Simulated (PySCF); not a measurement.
Ligands exchanged one at a time, In OCH3-C2H5. Gas-phase values, no solvent. One relaxed conformer stands for each flexible species; it need not be the lowest. Strings in code marks are SMILES.

The LUMO from two functionals at the same geometries (CAM-B3LYP-D3(BJ)/def2-SVP), both in PySCF: PBE-D3(BJ)/def2-TZVP and CAM-B3LYP-D3(BJ)/def2-TZVP. 

| species | PBE-D3(BJ)/def2-TZVP (eV) | CAM-B3LYP-D3(BJ)/def2-TZVP (eV) |
|---|---|---|
| 0 of 3 OCH3 replaced by C2H5 (`C[O][In]([O]C)[O]C`) | -2.81 | -0.94 |
| 1 of 3 OCH3 replaced by C2H5 | -1.86 | -0.06 |
| 2 of 3 OCH3 replaced by C2H5 (`[O](C)[In]([CH2]C)[CH2]C`) | -1.55 | -0.10 |
| 3 of 3 OCH3 replaced by C2H5 | -1.62 | -0.14 |

Over these rows, drawn at random from the members with no instability flagged (it was tested for open shells, ions and some series alone), PBE minus CAM-B3LYP-D3(BJ): mean -1.65 eV, from -1.87 eV to -1.45 eV.
